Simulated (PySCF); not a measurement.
C2H8SSi.
Z-matrix (Å and degrees, PBE0-D3(BJ)/def2-SVP geometry), rows numbered from 1:
```
C 
Si  1  1.8715
S   2  2.1446  1  107.71
C   3  1.8215  2   99.56  1  -179.44
H   1  1.1009  2  110.26  3  -179.44
H   1  1.1003  2  110.75  3    60.66
H   1  1.1004  2  110.75  3   -59.58
H   2  1.4984  1  111.19  3  -120.41
H   2  1.4983  1  111.19  3   120.44
H   4  1.0995  3  111.42  2   -61.95
H   4  1.0982  3  106.89  2   179.46
H   4  1.0995  3  111.40  2    60.91
```

Computed with PySCF, PBE0-D3(BJ)/def2-SVP geometry optimisation, gas phase.

Masses are those of the commonest isotopes; rigid-rotor values at the optimised geometry. The values belong to one conformer with, in the numbering `[CH3:1][SiH2:2][S:3][CH3:4]`, C1–Si2–S3–C4 -179°.

Problem. What are A, B and C (GHz)?

Solution. Ia = 47.91, Ib = 218.35, Ic = 253.94 u·Å²; 505379 MHz·u·Å²/I gives 10549, 2315 and 1990 MHz, that is A = 10.549, B = 2.3145, C = 1.9902 GHz.

Problem. What kind of rotor is it?

Solution. A near-prolate asymmetric top: κ = (2 × 2315 − 10549 − 1990)/(10549 − 1990) = -0.92.

Problem. What does the inertial defect say?

Solution. Not planar: Δ = Ic − Ia − Ib = -12.32 u·Å². For a rigid frame Δ = −2 Σ m c², so Σ m c² = 6.16 u·Å² lies off the ab plane, practically all of it from hydrogen. The atom farthest from that plane is 1.21 Å away.

Problem. Where do the levels up to J = 3 lie, in K?

Solution. Above 0(0,0), as E/k:
J = 1: 1(0,1) 0.207, 1(1,1) 0.602, 1(1,0) 0.617
J = 2: 2(0,2) 0.619, 2(1,2) 0.999, 2(1,1) 1.046, 2(2,1) 2.232, 2(2,0) 2.232
J = 3: 3(0,3) 1.237, 3(1,3) 1.596, 3(1,2) 1.689, 3(2,2) 2.851, 3(2,1) 2.854, 3(3,1) 4.867, 3(3,0) 4.867
The levels of one J sum to (2J + 1)J(J + 1)(A + B + C)/3.

Problem. Which types of transition are allowed, and where do some lines up to J = 2 fall?

Solution. The dipole components are |μa| = 0.18 D, |μb| = 0.90 D, |μc| = 0.00 D; the mirror of this Cs structure is the ab plane, so μc vanishes by symmetry (the 0.01 D computed is a residue) and there are no c-type lines. Intensities carry the squares of the components, which stand as 0.04 : 1.00 (a : b). Some lines, for components of 0.1 D or more:

```
type  branch         J(Ka,Kc)    MHz  lower level (cm⁻¹)
   a       Q  1(1,0) ← 1(1,1)    324               0.418
   b       R  2(0,2) ← 1(1,1)    365               0.418
   a       Q  2(1,1) ← 2(1,2)    973               0.695
   a       R  1(0,1) ← 0(0,0)   4305               0.000
   a       R  2(1,2) ← 1(1,1)   8285               0.418
   b       Q  1(1,0) ← 1(0,1)   8559               0.144
   a       R  2(0,2) ← 1(0,1)   8600               0.144
   b       Q  2(1,1) ← 2(0,2)   8893               0.430
   a       R  2(1,1) ← 1(1,0)   8934               0.429
   b       R  1(1,1) ← 0(0,0)  12539               0.000
   b       R  2(1,2) ← 1(0,1)  16520               0.144
   b       Q  2(2,0) ← 2(1,1)  24713               0.727
   b       Q  2(2,1) ← 2(1,2)  25677               0.695
   b       R  2(2,1) ← 1(1,0)  33637               0.429
   b       R  2(2,0) ← 1(1,1)  33971               0.418
```

Problem. Estimate the classical rotational partition function at 25 K, 200 K and 500 K.

Solution. Point group Cs, symmetry number σ = 1; q = (√π/σ)·√((kT/h)³/(ABC)), k/h = 20836.6 MHz/K: 3020 at 25 K, 68400 at 200 K, 270000 at 500 K.

No frequency check. These are rigid-rotor constants of the computed structure; measured ground-state constants (B0) also hold zero-point vibration. A rigid rotor knows nothing of internal rotation, which can split or shift real lines.

Timing: the PBE0-D3(BJ)/def2-SVP geometry optimisation behind this (12 atoms in its input) needed 15 s of wall time on one thread (processor not recorded).
